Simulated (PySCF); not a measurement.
Family: para-carborane with X on both carbons. Isolated molecules, 0 K electronic values unless said otherwise. Each species was relaxed from one start; no search for lower structures was made at this level.

Calculation: PBE-D3(BJ)/def2-SVP // PBE0-D3(BJ)/def2-SVP (PySCF). 

```json
[
 {"species": "X = H (1,12-H2-para-carborane)", "HOMO (eV)": "-7.85", "dipole moment (D)": "0.00"},
 {"species": "X = (SH) (1,12-(SH)2-para-carborane)", "HOMO (eV)": "-6.16", "dipole moment (D)": "–"},
 {"species": "X = (NH2) (1,12-(NH2)2-para-carborane)", "HOMO (eV)": "-6.06", "dipole moment (D)": "–"},
 {"species": "X = (ethynyl)", "HOMO (eV)": "-6.96", "dipole moment (D)": "0.00"},
 {"species": "X = (CN) (1,12-(CN)2-para-carborane)", "HOMO (eV)": "-8.59", "dipole moment (D)": "0.00"}
]
```
